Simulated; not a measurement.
Computed with an electronic-structure code on PBE0-D4/def2-TZVP structures; ΔE is electronic, products minus reactants. CCSD(T)/CBS adds triple-zeta CCSD(T) − MP2 to the extrapolated MP2 energy (def2 sets, frozen cores). This one scheme is used for every species. Functionals use def2-TZVPP. B3LYP here is the variant with VWN-RPA as its local correlation; programs differ in this. Each species was taken in one conformer, which may not be the lowest.

Reaction (hydrogenolysis of a C–N bond): `CNC(N)[SiH3]` + H₂ → `NC[SiH3]` + CH₃NH₂

```tsv
level	ΔE (kJ/mol)	difference from CCSD(T)/CBS
PBE-D4	-60.4	9.2
B3LYP-D4	-67.8	1.8
ωB97M-V	-69.2	0.4
B2PLYP	-76.7	-7.1
PBE	-70.2	-0.6
MP2/def2-TZVPP	-65.5	4.1
SCS-MP2/def2-TZVPP	-71.8	-2.2
CCSD/def2-TZVPP	-76.2	-6.6
HF/def2-QZVPP	-101.3	-31.7
CCSD/CBS(def2)	-76.8	-7.2
CCSD(T)/CBS	-69.6	0
```

Largest T1 diagnostic among the species: 0.011.

From PBE to PBE0 (25 % exact exchange), in def2-TZVPP and without D4, ΔE moves by −6.6 kJ/mol. In def2-TZVPP, CCSD(T) changes the Hartree–Fock value by +31.8 kJ/mol (the triples alone add +7.3 kJ/mol) and MP2 changes it by +35.2 kJ/mol. The D4 term adds +15.4 kJ/mol with B3LYP and +8.6 kJ/mol with PBE0; it sums over pairs of atoms, weighted by their polarisabilities, and B3LYP, whose exchange is more repulsive, gets the larger term.

CCSD(T)/CBS has its own doubt, a few kJ/mol and more with outer-core shells, so smaller differences from it don't rank the levels.

Wall-clock times of runs on species here (2 to 15 atoms): CCSD(T)/def2-QZVPP single point, 0.15 s on 2 threads; B3LYP-D4/def2-TZVPP single point (4 runs), 0.1 to 7.5 s each on 2 to 4 threads; PBE0-D4/def2-TZVP relaxation (4 runs), 0.15 to 40 s each on 2 to 4 threads; PBE0-D4/def2-TZVP vibrational analysis (3 runs), 0.15 to 81 s each on 2 threads. They ran on Arm Neoverse V1 or Arm Neoverse V2 (where recorded). Some hosts were shared, and the program was a development build.
